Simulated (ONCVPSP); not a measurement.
PBEsol ONCV dataset for curium (Cm), scalar-relativistic all-electron reference.

| Quantity | Value |
| --- | --- |
| Element | curium (Cm) |
| Generator | ONCVPSP 4.0.1 |
| Type | optimised norm-conserving Vanderbilt (ONCV) |
| Functional | PBEsol |
| Relativity | scalar-relativistic |
| Frozen core | [Xe] 4f14 5d10 |
| Valence charge | 18 |
| Reference configuration | 5f6.5 6s2 6p6 6d1.5 7s2 |
| Partial waves | 6s+7s: rc 2.45 bohr, ncon 4, nbas 8, qcut 6.3 1/bohr, 2 projectors; 6p: rc 2.70 bohr, ncon 4, nbas 9, qcut 6 1/bohr, 2 projectors, debl 0.6 Ha; 6d: rc 2.55 bohr, ncon 5, nbas 8, qcut 4 1/bohr, 1 projector; 5f: rc 1.80 bohr, ncon 3, nbas 7, qcut 8.1 1/bohr, 1 projector |
| Local potential | polynomial inside 1.30 bohr (lpopt 5, dvloc0 0 Ha) |
| Core correction | polynomial model core, fcfact 0.3 |

In the p channel the program set the typed energies aside and used -1.000, 0.250 Ha.

Problem. Estimate the cutoffs (Ha) at which the residual kinetic energy of the hardest occupied pseudo-wave falls to 1 and 0.1 mHa per electron.

Solution. 30 Ha and 41 Ha.

Problem. What does a ghost test show?

Solution. Ghosts flagged at negative energy: s at -85.3 eV; GHOST(+) flagged for p at 38.1 eV. A true bound ghost makes a file unfit for plane-wave use.

Problem. Which valence shell sets the plane-wave cutoff?

Solution. 5f: 30 Ha for 1 mHa per electron, against 11 Ha for 6s.

Problem. Tests: 5f7 6s2 6p6 6d1 7s2; 5f7 6s2 6p6 6d1 7s1; 5f7 6s2 6p6 6d1 7s0; 5f7 6s2 6p5 6d1 7s2. Which has the largest error in its energy relative to the reference configuration, and how large is it?

Solution. 5f7 6s2 6p5 6d1 7s2, with -18 meV (all-electron minus pseudo) on +27.86 eV.

Time and hardware: the ONCVPSP run behind this took 6.2 s of wall time on one thread (processor not recorded).
